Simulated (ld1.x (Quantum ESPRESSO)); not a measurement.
**Pseudopotential generation for Pb: RRKJ, revPBE, scalar-relativistic.**

```json
{"Element": "lead (Pb)", "Generator": "ld1.x (Quantum ESPRESSO) 7.5", "Type": "norm-conserving RRKJ (Kleinman–Bylander form)", "Functional": "revPBE", "Relativity": "scalar-relativistic", "Frozen core": "[Xe] 4f14 5d10", "Valence charge": "4", "Reference configuration": "6s2 6p1.75 (charge +0.25)", "Partial waves": "6p (bound): rc 2.55 bohr; 6d channel at -0.15 Ry: rc 2.75 bohr; 6s (bound): rc 1.05 bohr", "Local potential": "the s channel", "Core correction": "none", "rho0": "0.005"}
```

All-electron outer shells of the reference configuration (revPBE, scalar-relativistic, ld1.x):

```tsv
shell	level (eV)	outermost node (bohr)	outermost maximum (bohr)
5d	-22.91	0.52	1.07
6s	-13.64	1.01	1.95
6p	-4.89	1.18	2.60
```

Does this generation succeed?

No. ld1.x (Quantum ESPRESSO) 7.5 stopped with "compute_phi: phi has nodes before r_c": the RRKJ expansion in Bessel functions gave a pseudo-wave with a node inside its radius. Before that it printed "This function has    1 nodes for 0 < r <    2.568".

The run behind this lasted 0.61 s of wall time on one thread (processor not recorded).
